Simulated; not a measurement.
Start from `CC(C)(O)[SiH3]` and change one element to get `CC(C)([SiH3])S`.

PBE0-D4/def2-TZVP geometries, multiplicity 1. Each molecule was computed in one conformer, which needn't be the lowest.

```tsv
property	`CC(C)(O)[SiH3]`
HOMO–LUMO gap (PBE0/def2-TZVPP) / eV	8.63
HOMO energy (ωB97M-V/def2-TZVPP) / eV	-10.28
LUMO energy (PBE/def2-TZVPP) / eV	-0.22
size of the dipole moment (ωB97M-V/def2-TZVPP) / D	1.93
size of the dipole moment (PBE/def2-TZVPP) / D	1.89
size of the dipole moment (B3LYP/def2-TZVPP) / D	1.92
```

What does the change do to each property? (Best estimate.)

The program gave:
| property | `CC(C)([SiH3])S` | shift |
| --- | --- | --- |
| HOMO–LUMO gap (PBE0/def2-TZVPP) / eV | 6.99 | -1.64 |
| HOMO energy (ωB97M-V/def2-TZVPP) / eV | -9.13 | 1.15 |
| LUMO energy (PBE/def2-TZVPP) / eV | -0.78 | -0.56 |
| size of the dipole moment (ωB97M-V/def2-TZVPP) / D | 1.69 | -0.24 |
| size of the dipole moment (PBE/def2-TZVPP) / D | 1.72 | -0.17 |
| size of the dipole moment (B3LYP/def2-TZVPP) / D | 1.71 | -0.21 |

With PBE0 the HOMO rises by 1.15 eV and the LUMO falls by 0.49 eV, so the gap narrows by about 1.64 eV. PBE moves the HOMO by 0.73 eV and ωB97M-V by 1.15 eV. Dipoles are sizes alone; their direction can turn.

Positive LUMOs are unbound, so they and the gaps depend on the basis.

B3LYP here is the variant with VWN-RPA as its local correlation; programs differ in this.

Wall-clock times of runs on species here (15 atoms): PBE0-D4/def2-TZVPP single point (2 runs), 3.3 to 4.2 s each on 2 to 4 threads, plus one NVIDIA H100 GPU for one of the runs; PBE0-D4/def2-TZVP vibrational analysis, 3.1 min on 4 threads. They ran on AMD EPYC 7R13 or Intel Xeon Platinum 8488C. The hosts and some GPUs were shared, and the program was a development build.
